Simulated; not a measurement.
Consider the formal exchange of groups at the Si–Si bond: `N[SiH2][SiH2]C=O` + `BO` → `O=C[SiH2]BO` + `N[SiH3]`.

Computed with an electronic-structure code on PBE0-D4/def2-TZVP structures; ΔE is electronic, products minus reactants. CCSD(T)/CBS adds triple-zeta CCSD(T) − MP2 to the extrapolated MP2 energy (def2 sets, frozen cores). This one scheme is used for every species. Functionals use def2-TZVPP. B3LYP here is the variant with VWN-RPA as its local correlation; programs differ in this. Each species was taken in one conformer, which may not be the lowest.

```csv
level,ΔE (kJ/mol),difference from CCSD(T)/CBS
r2SCAN-D4,0.0,2.3
PBE0-D4,1.6,3.9
PBE,0.6,2.9
B3LYP,-0.9,1.4
HF/def2-TZVPP,4.0,6.3
HF/def2-QZVPP,4.5,6.8
MP2/def2-QZVPP,-1.4,0.9
SCS-MP2/def2-QZVPP,-1.1,1.2
HF/CBS(def2),4.6,6.9
CCSD/CBS(def2),-0.8,1.5
CCSD(T)/CBS,-2.3,0
```

Largest T1 diagnostic among the species: 0.017.

In def2-TZVPP, CCSD(T) changes the Hartree–Fock value by −7.8 kJ/mol (the triples alone add −1.5 kJ/mol) and MP2 changes it by −6.4 kJ/mol.

CCSD(T)/CBS has its own doubt, a few kJ/mol and more with outer-core shells, so smaller differences from it don't rank the levels.

Wall times of runs on species here (5 to 12 atoms): PBE0-D4/def2-TZVPP single point (4 runs), 0.6 to 6 s each; CCSD(T)/def2-TZVPP single point (4 runs), 2.5 s to 4.2 min each. They ran on 2 to 4 threads of Arm Neoverse V1 or Arm Neoverse V2 (where recorded). Some hosts were shared, and the program was a development build.
